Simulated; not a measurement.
Values are calculated unless marked as measured or tabulated.
Effect of the nuclear size on the protactinium ion Pa+, [Rn] 5f2 7s2. Code: a radial shooting solver on a logarithmic mesh with Libxc functionals. Model: Dirac Kohn-Sham, BLYP, spin-unpolarised, spherical densities, finite nucleus; open shells fill j = l - 1/2 first; Fermi nuclear charge, rms radius 5.6995 fm. The rms radius is varied about that value; shifts are against it.

\begin{tabular}{lrrrrrrrrr}
rms radius (fm) & total energy shift (eV) & density at nucleus (e/bohr^3) & 1s1/2 shift (meV) & 2s1/2 shift (meV) & 6s1/2 shift (meV) & 6p1/2 shift (meV) & 7s1/2 shift (meV) & 5f5/2 shift (meV) & 7p1/2 (empty) shift (meV) \\ \hline
5.0327 & -71.4 & 6.132e+06 & -27700 & -4620 & -12.7 & 1.08 & -1.31 & 2.63 & 0.505 \\
5.3461 & -38.3 & 5.931e+06 & -14900 & -2480 & -6.84 & 0.579 & -0.704 & 1.41 & 0.271 \\
5.6995 & 0 & 5.725e+06 & 0.000 & 0.000 & 0.000 & 0.000 & 0.000 & 0.000 & 0.000 \\
5.899 & 22.1 & 5.617e+06 & 8590 & 1430 & 3.95 & -0.333 & 0.406 & -0.817 & -0.156 \\
7.0731 & 159 & 5.08e+06 & 61800 & 10300 & 28.3 & -2.39 & 2.91 & -5.87 & -1.12 \\
\end{tabular}

Slopes of the eigenvalues against <r^2> in GHz/fm^2, as finite differences over the two radii next to the reference (eigenvalue slopes, not the field-shift constants of lines): 1s1/2 913000, 2s1/2 152000, 6s1/2 419, 6p1/2 -35.5, 7s1/2 43.1, 5f5/2 -86.8, 7p1/2 (empty) -16.6.

Timing: 5 timed runs behind this took 0.19 to 0.21 s of wall time each (median 0.19 s), on one thread of Arm Neoverse V2. The hosts were shared with other jobs, which can slow a run.
